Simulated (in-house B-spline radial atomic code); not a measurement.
Orbital energies and mean radii along the 102-electron series, configuration [Rn] 5f14 7s2. The effective charge is n√(-2ε), a non-relativistic measure. Computed with a radial B-spline atomic code at the basis-set limit: non-relativistic Hartree-Fock, average of the configuration, point nuclei.

This level leaves out relativity, spin-orbit splitting included, which matters for heavy ions.

| ion | Z | energy of 5s (Eh) | mean radius of 5s (bohr) | energy of 7s (Eh) | mean radius of 7s (bohr) | energy of 5f (Eh) | mean radius of 5f (bohr) | energy of 6p (Eh) | mean radius of 6p (bohr) | effective charge of 5s |
| --- | --- | --- | --- | --- | --- | --- | --- | --- | --- | --- |
| No | 102 | -13.554 | 0.64361 | -0.17048 | 4.8642 | -0.96349 | 0.95438 | -1.106 | 1.7016 | 26.033 |
| Lr+ | 103 | -14.529 | 0.63348 | -0.40758 | 3.9452 | -1.5764 | 0.9083 | -1.5564 | 1.6198 | 26.952 |
| Rf2+ | 104 | -15.593 | 0.62357 | -0.69392 | 3.4417 | -2.2746 | 0.86892 | -2.0707 | 1.5472 | 27.923 |

Timing: 3 timed runs behind this took 0.11 to 0.18 s of wall time each, on one thread (processor not recorded).
